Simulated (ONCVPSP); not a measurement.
## What the settings do to the ONCV potential of americium (Am)

Base potential:

ONCVPSP 4.0.1 input, shortened (lines: element, Z, core and valence counts, functional; n l f; lmax; l rc ep ncon nbas qcut; lloc lpopt rc5 dvloc0; l nproj debl; icmod fcfact rcfact), PBE, scalar-relativistic:

```
  Am 95.00   14    3        4      upf
    1    0    2.00
    2    0    2.00
    2    1    6.00
    3    0    2.00
    3    1    6.00
    3    2   10.00
    4    0    2.00
    4    1    6.00
    4    2   10.00
    4    3   14.00
    5    0    2.00
    5    1    6.00
    5    2   10.00
    5    3    7.00
    6    0    2.00
    6    1    6.00
    7    0    2.00
    2
    0    2.45    0.00    3    8    5.10
    1    2.35    0.00    3    7    5.30
    2    2.60    0.02    3    6    3.60
    4    4    1.65    0.00
    0    2    3.30
    1    2    2.80
    2    2    2.30
    3    1.75    1.70
```

In the d channel the program set the typed energies aside and used 0.050, 2.350 Ha.

Cutoffs, loose and tight: the cutoffs (Ha) at which the residual kinetic energy of the hardest occupied pseudo-wave falls to 1 and 0.1 mHa per electron. They do not see the model core or the augmentation charge, which bear on the density cutoff. Test errors are all-electron minus pseudo excitation energies from the reference, over the configurations 6s2 6p6 7s1; 6s2 6p6 7s0; 6s2 6p6 7s1.5; 6s2 6p6 6d1 7s0. A dash means not determined; rows that change the core or the reference have their own tests.

| change | outcome | cutoff, loose | cutoff, tight | bound ghosts | GHOST(+) flags above zero | largest test error (meV) |
| --- | --- | --- | --- | --- | --- | --- |
| base | generated, projector energies reset by the program | 8.2 Ha | 11 Ha | none | s | -192 |
| core correction Teter function, fcfact 1.75, rcfact 0.94 | generated, projector energies reset by the program | 8.2 Ha | 11 Ha | none | s | -71 |
| core correction Teter function, fcfact 1.75, rcfact 1.14 | generated, projector energies reset by the program | 8.2 Ha | 11 Ha | none | s | -72 |
| core correction Teter function, fcfact 1.75, rcfact 1.24 | generated, projector energies reset by the program | 8.2 Ha | 11 Ha | none | s | -75 |
| core correction Teter function, fcfact 1.75, rcfact 1.38 | generated, projector energies reset by the program | 8.2 Ha | 11 Ha | none | s | -87 |
| core correction Teter function, fcfact 1.75, rcfact 1.98 | generated, projector energies reset by the program | 8.2 Ha | 11 Ha | none | s | -365 |

Task: What comes out with this change to the base: core correction Teter function, fcfact 1.75, rcfact 1.58?

Result: outcome: generated, projector energies reset by the program; cutoff, loose: 8.2 Ha; cutoff, tight: 11 Ha; bound ghosts: none; GHOST(+) flags above zero: s; largest test error (meV): -139.

Task: What comes out with this change to the base: core correction Teter function, fcfact 1.75, rcfact 1.84?

Result: outcome: generated, projector energies reset by the program; cutoff, loose: 8.2 Ha; cutoff, tight: 11 Ha; bound ghosts: none; GHOST(+) flags above zero: s; largest test error (meV): -270.

Task: What comes out with this change to the base: core correction Teter function, fcfact 1.75, rcfact 1.76?

Result: outcome: generated, projector energies reset by the program; cutoff, loose: 8.2 Ha; cutoff, tight: 11 Ha; bound ghosts: none; GHOST(+) flags above zero: s; largest test error (meV): -224.

Reading the sweep of the rcfact (base included, trends over the rows without a ghost): The loose cutoff stays near 8.2 Ha. The median size of the test errors (rows with all tests solved) is not monotonic: lowest 18.4 meV at 1.58, highest 73.1 meV at 1.98.

Cost: 9 timed runs behind this took 5 to 5.3 s of wall time each (median 5.2 s), on one thread (processor not recorded).
